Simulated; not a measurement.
Two isomers of C2H8GeSi: A = `C1[CH2][GeH2][SiH2]1`, B = `C[CH]1[SiH2][GeH2]1`.

Gas-phase electronic energies from the program, PBE0-D4/def2-TZVP geometries. CCSD(T)/CBS is the MP2 limit (def2-TZVPP, def2-QZVPP) plus CCSD(T) − MP2 in def2-TZVPP, frozen cores. Functionals use def2-TZVPP. B3LYP here is the variant with VWN-RPA as its local correlation; programs differ in this. For Ge outer-core shells are correlated without core-valence functions, which leaves a few kJ/mol of doubt a bond. Scalar relativity is left out up to krypton.

(1) Which is lower in electronic energy at CCSD(T)/CBS, and by how much? (Estimate.)

(2) Give E(B) − E(A) in kcal/mol with B3LYP, B2PLYP, CCSD/def2-TZVPP, PBE0-D4, r2SCAN-D4, B3LYP-D4, ωB97M-V. (Estimate.)

Largest T1 diagnostic: 0.012.

## Answers

(1) The program gave: A, by 15.7 kcal/mol.

(2) Computed: B3LYP 15.2, B2PLYP 15.6, CCSD/def2-TZVPP 16.7, PBE0-D4 16.1, r2SCAN-D4 14.8, B3LYP-D4 15.6, ωB97M-V 16.6. None reverses the order clearly.

From PBE to PBE0 (25 % exact exchange), in def2-TZVPP and without D4, E(B) − E(A) moves by +1.2 kcal/mol. In def2-TZVPP, CCSD(T) changes the Hartree–Fock value by −1.3 kcal/mol (the triples alone add −0.4 kcal/mol) and MP2 changes it by −1.2 kcal/mol.

Wall times of runs on species here (12 atoms): PBE0-D4/def2-TZVPP single point (2 runs), 2.3 to 3.8 s each; CCSD(T)/def2-TZVPP single point (2 runs), 52 s to 3.5 min each. They ran on 4 threads of Arm Neoverse V1 or Intel Xeon 6975P-C. The hosts were shared with other jobs. The program was a development build.
